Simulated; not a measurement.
Exchange energies: the exact (Fock) value of the Kohn-Sham orbitals and density-functional approximations, as 100 (|E| - |E exact|)/|E exact|, negative where the magnitude is too small. Species: Hg2+ [Xe] 4f14 5d10; Ar [Ar]; Cm3+ [Rn] 5f7; Ag+ [Kr] 4d10; Ac2+ [Rn] 7s1. All-electron calculation, non-relativistic Kohn-Sham, PBE, spin-polarised, spherical densities, point nucleus. Program: a radial shooting solver on a logarithmic mesh with Libxc functionals. Every spin shell is full or empty, so the densities are truly spherical. Functionals are evaluated on that one density, not self-consistently.

functional,Hg2+,Ar,Cm3+,Ag+,Ac2+
exact (hartree),-344.769,-30.1460,-461.935,-143.764,-408.069
LDA,-3.80,-7.61,-3.51,-4.96,-3.67
PBEsol,-1.79,-3.37,-1.68,-2.30,-1.77
RPBE,-0.22,-0.04,-0.24,-0.21,-0.27
OPTX,+1.91,+0.08,+2.10,+1.19,+1.96
WC,-0.62,-1.51,-0.58,-0.87,-0.63
SOGGA,-1.80,-3.41,-1.68,-2.31,-1.77
revTPSS,-0.90,-0.52,-0.90,-0.89,-0.94
SCAN,+0.06,+0.31,0.00,+0.19,0.00
TASK,-1.81,-2.93,-1.70,-2.26,-1.79

Run times: 5 timed runs behind this needed 0.14 to 0.34 s of wall time each (median 0.29 s), on one thread (processor not recorded).
